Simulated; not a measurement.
Results of the Gaussian-basis code of the program.

A structure relaxed at PBE0-D4/def2-TZVP, charge 0, multiplicity 1:

Cartesian coordinates in Å:
```
C 1.306 -2.184 -0.203
N 1.061 -1.261 0.873
C 1.364 -1.806 2.174
In -0.110 0.347 0.708
F -0.397 1.192 2.459
N -0.811 1.496 -0.764
C -0.896 1.071 -2.137
C -1.654 2.626 -0.463
H 0.699 -3.101 -0.126
H 2.361 -2.497 -0.209
H 1.098 -1.730 -1.175
H 2.428 -2.074 2.240
H 0.784 -2.716 2.394
H 1.154 -1.077 2.960
H -0.222 0.236 -2.340
H -0.610 1.891 -2.812
H -1.912 0.757 -2.425
H -1.362 3.496 -1.069
H -1.565 2.908 0.588
H -2.716 2.426 -0.671
```

(1) Give its formula and SMILES.

(2) Point group (tolerance 0.08 Å, 0.16 Å for H)?

(3) Summarise the bond lengths by kind.

Results:

(1) C4H12FInN2, `C[N](C)[In]([F])[N](C)C`.

(2) Cs.

(3) 4 × C–N 1.439 to 1.442 Å; 12 × C–H 1.092 to 1.102 Å; 2 × In–N 1.995 Å; 1 × F–In 1.965 Å.

Wall-clock time of a run on this molecule (20 atoms): PBE0-D4/def2-TZVP relaxation, 54 s. It ran on one NVIDIA H100 GPU, with 4 threads of AMD EPYC 7R13. The host and GPU were shared, and the program was a development build.
